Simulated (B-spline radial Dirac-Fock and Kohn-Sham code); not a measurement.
**Bk¹⁹⁺: scattering cross sections and density moments**

System: the Bk¹⁹⁺ ion, 1s2 2s2 2p6 3s2 3p6 3d10 4s2 4p6 4d10 4f14 5s2 5p6 5d10.

Method: relativistic Hartree-Fock (Dirac-Fock) wave functions, averaged over the configuration. Computed with an atomic code on a B-spline grid.

| Item | Value |
| --- | --- |
| Sum of ⟨r⟩ | 25.54 bohr |
| Sum of ⟨r²⟩ | 13.93 bohr² |
| Sum of ⟨1/r⟩ | 852.91 per bohr |
| Langevin diamagnetic susceptibility | -11.0 × 10⁻⁶ cm³/mol |
| Lamb shielding (α²/3)Σ⟨1/r⟩ | 15140 ppm |

Coherent scattering is the Thomson cross section weighted by f₀², without anomalous dispersion; incoherent scattering is Klein-Nishina weighted by S. The Lamb formula is the non-relativistic shielding expression. Electron correlation is left out.

```
hν (keV)  coherent (b)  incoherent (b)  incoherent per electron (b)
       5          3343           3.430                       0.0440
 17.4793          1352           14.98                        0.192
      20          1163           16.62                        0.213
      30         694.8           21.47                        0.275
      50         340.6           26.87                        0.344
     200         34.25           28.29                        0.363
     500         6.433           21.70                        0.278
    1000         1.714           16.21                        0.208
```

Incoherent scattering overtakes coherent scattering between 200 and 500 keV.
